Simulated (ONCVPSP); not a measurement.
# PBE ONCV dataset for Ce (Z = 58), fully relativistic all-electron reference.

cerium, optimised norm-conserving Vanderbilt (ONCV), made with ONCVPSP 4.0.1 (PBE, fully relativistic). Core [Xe], reference 4f1 5d1.5 6s1.5. Waves: 6s: rc 3.30 bohr, ncon 4, nbas 7, qcut 2.3 1/bohr, 2 projectors, debl 0.7 Ha; p scattering state at 0.36 Ha: rc 2.70 bohr, ncon 4, nbas 8, qcut 3.6 1/bohr, 3 projectors, debl 1.3 Ha; 5d: rc 3.35 bohr, ncon 4, nbas 9, qcut 4.3 1/bohr, 1 projector; 4f: rc 1.60 bohr, ncon 5, nbas 9, qcut 9.3 1/bohr, 3 projectors, debl 2 Ha. Local part: polynomial inside 1.40 bohr (lpopt 5, dvloc0 0 Ha). Core correction: none.

Open shells are filled in proportion to 2j + 1.

All-electron outer shells of the reference configuration (PBE, scalar-relativistic, ld1.x):

```
shell  level (eV)  outermost node (bohr)  outermost maximum (bohr)
   5p      -22.45                   0.81                      1.55
   4f       -4.54                      –                      0.71
   6s       -3.46                   1.82                      3.82
   5d       -2.56                   0.92                      2.18
```

Problem. Is a potential produced?

Solution. No. ONCVPSP 4.0.1 stopped with "optimize: ERROR ps0norm > uunorm, code will stop": the continuity conditions at rc already need more norm inside rc than the all-electron wave has, so norm conservation cannot be met. It happened in the p channel.

Time and hardware: the ONCVPSP run behind this lasted 1.4 s of wall time on one thread (processor not recorded).
